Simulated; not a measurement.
Correlation energies from several functionals, in hartree. Species: Lu+ [Xe] 4f14 6s2; Fr+ [Rn]; Ce4+ [Xe]; Rn [Rn]. Calculated with a radial shooting solver on a logarithmic mesh with Libxc functionals: non-relativistic Kohn-Sham, PBE, spin-polarised, spherical densities, point nucleus. Every spin shell is full or empty, so the densities are truly spherical. Functionals are evaluated on that one density, not self-consistently.

| functional | Lu+ | Fr+ | Ce4+ | Rn |
|---|---|---|---|---|
| PW92 | -7.1834 | -9.0607 | -5.4023 | -8.9914 |
| VWN5 | -7.2133 | -9.0965 | -5.4252 | -9.0269 |
| Wigner | -3.7780 | -4.6569 | -2.9147 | -4.6459 |
| PBE | -4.1658 | -5.3616 | -3.0244 | -5.3235 |
| PBEsol | -4.6786 | -5.9942 | -3.4160 | -5.9524 |
| LYP | -3.7666 | -4.6951 | -2.8308 | -4.6683 |
| AM05 | -6.7482 | -8.5491 | -5.0455 | -8.4811 |
| TPSS | -4.1664 | -5.3592 | -3.0262 | -5.3212 |
| revTPSS | -4.2055 | -5.4037 | -3.0583 | -5.3668 |
| r2SCAN | -4.2526 | -5.4028 | -3.0349 | -5.3655 |
| B95 | -5.1758 | -6.6693 | -3.7475 | -6.6063 |
| Tao-Mo | -4.0674 | -5.2433 | -2.9290 | -5.2043 |

Timing: 4 timed runs behind this needed 0.24 to 0.33 s of wall time each, on one thread (processor not recorded).
